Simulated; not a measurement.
Reaction (formal exchange of groups at the Si–N bond): `N[SiH](N)O` + `NCN[SiH2]N` → `N[SiH2]N[SiH](N)O` + `NCN`

Computed with an electronic-structure code on PBE0-D4/def2-TZVP structures; ΔE is electronic, products minus reactants. CCSD(T)/CBS adds triple-zeta CCSD(T) − MP2 to the extrapolated MP2 energy (def2 sets, frozen cores). Functionals use def2-TZVPP. B3LYP here is the variant with VWN-RPA as its local correlation; programs differ in this. One conformer a species, not always the lowest.

`N[SiH](N)O`:

Cartesian coordinates in Å:
```
N -0.183 -0.841 1.176
Si -0.288 0.409 0.009
N 1.281 0.516 -0.651
O -1.553 0.027 -0.976
H -1.022 -1.195 1.607
H 0.594 -0.861 1.816
H -0.640 1.778 0.454
H 1.796 -0.304 -0.926
H 1.570 1.331 -1.167
H -1.554 -0.859 -1.341
```

`NCN[SiH2]N`:

Z-matrix (Å, degrees):
```
C
N 1 1.434
N 1 1.450 2 109.9
H 1 1.099 2 112.5 3 -119.0
H 1 1.103 2 107.0 3 124.4
Si 2 1.715 1 125.7 3 -138.0
H 2 1.009 1 112.8 3 53.2
H 3 1.013 1 110.1 2 65.5
H 3 1.013 1 111.1 2 -174.6
N 6 1.717 2 120.9 1 -72.1
H 6 1.484 2 104.1 1 167.5
H 6 1.487 2 106.9 1 46.1
H 10 1.007 6 121.9 2 -66.9
H 10 1.007 6 120.8 2 83.7
```

`N[SiH2]N[SiH](N)O`:

```xyz
15

N    -0.932   -1.686   -1.055
Si   -0.071   -0.351   -1.760
N     0.187    0.819   -0.534
Si    0.797    0.565    1.067
N    -0.001    1.681    2.086
O     0.606   -1.035    1.357
H    -1.906   -1.563   -0.821
H    -0.788   -2.597   -1.467
H    -0.785    0.345   -2.867
H     1.160   -0.985   -2.302
H     0.036    1.783   -0.796
H     2.236    0.872    1.249
H    -1.005    1.680    2.175
H     0.440    1.965    2.946
H     0.027   -1.492    0.724
```

`NCN`:

```xyz
9

N     0.595    1.091   -0.504
C     0.419   -0.101    0.284
N    -0.766   -0.872   -0.078
H     0.485    0.865   -1.486
H    -0.110    1.781   -0.277
H     0.441    0.203    1.340
H     1.283   -0.753    0.124
H    -0.738   -1.795    0.340
H    -1.608   -0.418    0.258
```

| level | ΔE (kcal/mol) | difference from CCSD(T)/CBS |
| --- | --- | --- |
| PBE-D4 | -5.0 | -0.7 |
| r2SCAN-D4 | -4.8 | -0.5 |
| PBE0-D4 | -4.9 | -0.6 |
| B3LYP-D4 | -4.7 | -0.4 |
| ωB97X-V | -4.4 | -0.1 |
| B2PLYP | -3.8 | 0.5 |
| PBE0 | -4.1 | 0.2 |
| HF/def2-TZVPP | -2.4 | 1.9 |
| MP2/def2-TZVPP | -4.5 | -0.2 |
| CCSD/def2-TZVPP | -4.3 | 0.0 |
| CCSD(T)/def2-TZVPP | -4.8 | -0.5 |
| HF/def2-QZVPP | -2.2 | 2.1 |
| MP2/def2-QZVPP | -4.2 | 0.1 |
| SCS-MP2/def2-QZVPP | -3.8 | 0.5 |
| MP2/CBS(def2) | -4.0 | 0.3 |
| CCSD/CBS(def2) | -3.8 | 0.5 |
| CCSD(T)/CBS | -4.3 | 0 |

Largest T1 diagnostic among the species: 0.011.

In def2-TZVPP, CCSD(T) changes the Hartree–Fock value by −2.5 kcal/mol (the triples alone add −0.5 kcal/mol) and MP2 changes it by −2.1 kcal/mol. The D4 term adds −1.5 kcal/mol with B3LYP and −0.8 kcal/mol with PBE0; it sums over pairs of atoms, weighted by their polarisabilities, and B3LYP, whose exchange is more repulsive, gets the larger term.

CCSD(T)/CBS has its own doubt, a few kJ/mol and more with outer-core shells, so smaller differences from it don't rank the levels.

Wall-clock times of runs on species here (9 to 15 atoms): PBE-D4/def2-TZVPP single point (4 runs), 1.9 to 3.6 s each on 2 to 4 threads, plus one NVIDIA H100 GPU for one of the runs; r2SCAN-D4/def2-TZVPP single point (4 runs), 3.5 to 6.5 s each on 2 to 4 threads, plus one NVIDIA H100 GPU for one of the runs; B3LYP-D4/def2-TZVPP single point (4 runs), 2.6 to 6 s each on 2 to 4 threads, plus one NVIDIA H100 GPU for one of the runs; MP2/def2-QZVPP single point (4 runs), 5.5 to 29 s each on 2 to 4 threads, plus one NVIDIA H100 GPU for one of the runs; PBE0-D4/def2-TZVP relaxation (4 runs), 14 to 48 s each on 2 to 4 threads, plus one NVIDIA H100 GPU for one of the runs; PBE0-D4/def2-TZVP vibrational analysis (2 runs), 65 s to 2.7 min each on 2 threads. They ran on various AMD EPYC and Arm Neoverse processors (where recorded). Some hosts and some GPUs were shared with other jobs. The program was a development build.
